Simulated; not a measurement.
Values are calculated unless marked as measured or tabulated.
Fm20+, 80 electrons, occupied as [Xe] 4f14 5d10 6p2 (not the ground configuration).

Code: a radial shooting solver on a logarithmic mesh with Libxc functionals. Model: scalar-relativistic Kohn-Sham, BLYP, spin-polarised, spherical densities, point nucleus; open shells are filled with parallel spins first (spin-orbit coupling, left out, can overturn this in heavy ions).

Energy parts (hartree):
| part | energy |
|---|---|
| total | -34602.8492 |
| kinetic | 42561.0435 |
| electron-nucleus | -87945.9681 |
| Hartree | 11315.5512 |
| exchange-correlation | -533.4758 |

Orbitals (lengths in bohr, moments of r in powers of bohr):
\begin{tabular}{lrrrr}
orbital & occ. & eigenvalue (hartree) & <r^4> & <1/r> \\ \hline
1s up & 1 & -5272.278 & 1.227e-07 & 145.0 \\
1s down & 1 & -5272.269 & 1.227e-07 & 145.0 \\
2s up & 1 & -1032.430 & 0.00001610 & 34.17 \\
2s down & 1 & -1032.425 & 0.00001610 & 34.17 \\
2p up & 3 & -830.8538 & 0.00001625 & 26.91 \\
2p down & 3 & -830.8470 & 0.00001625 & 26.91 \\
3s up & 1 & -280.0460 & 0.0005665 & 12.46 \\
3s down & 1 & -280.0403 & 0.0005665 & 12.46 \\
3p up & 3 & -225.2197 & 0.0007299 & 10.46 \\
3p down & 3 & -225.2137 & 0.0007299 & 10.46 \\
3d up & 5 & -184.1774 & 0.0005709 & 9.594 \\
3d down & 5 & -184.1716 & 0.0005709 & 9.594 \\
4s up & 1 & -86.89184 & 0.01091 & 5.467 \\
4s down & 1 & -86.88322 & 0.01091 & 5.467 \\
4p up & 3 & -69.02718 & 0.01592 & 4.679 \\
4p down & 3 & -69.01822 & 0.01592 & 4.679 \\
4d up & 5 & -53.37016 & 0.01940 & 4.224 \\
4d down & 5 & -53.36054 & 0.01939 & 4.225 \\
4f up & 7 & -37.59719 & 0.01922 & 3.892 \\
4f down & 7 & -37.58765 & 0.01921 & 3.893 \\
5s up & 1 & -32.25549 & 0.1629 & 2.579 \\
5s down & 1 & -32.23438 & 0.1626 & 2.579 \\
5p up & 3 & -26.29664 & 0.2579 & 2.221 \\
5p down & 3 & -26.27337 & 0.2566 & 2.222 \\
5d up & 5 & -20.60029 & 0.4044 & 1.939 \\
5d down & 5 & -20.56814 & 0.4000 & 1.943 \\
5f up & 0 & -14.99990 & 0.7182 & 1.637 \\
5f down & 0 & -14.94836 & 0.7051 & 1.645 \\
6s up & 0 & -15.81471 & 1.749 & 1.357 \\
6s down & 0 & -15.70388 & 1.745 & 1.363 \\
6p up & 2 & -13.57603 & 2.700 & 1.197 \\
6p down & 0 & -13.45753 & 2.733 & 1.196 \\
6d up & 0 & -11.26609 & 4.305 & 1.062 \\
6d down & 0 & -11.16517 & 4.434 & 1.052 \\
7p up & 0 & -8.40386 & 16.67 & 0.7658 \\
\end{tabular}

The highest occupied level is 6p up at -369.42 eV. The configuration is held as typed, so some empty levels lie below it. The density falls to 0.001 e/bohr^3 at r = 2.11 bohr.

Timing: the run behind this took 0.45 s of wall time on one thread of Arm Neoverse N1. The host was shared with other jobs.
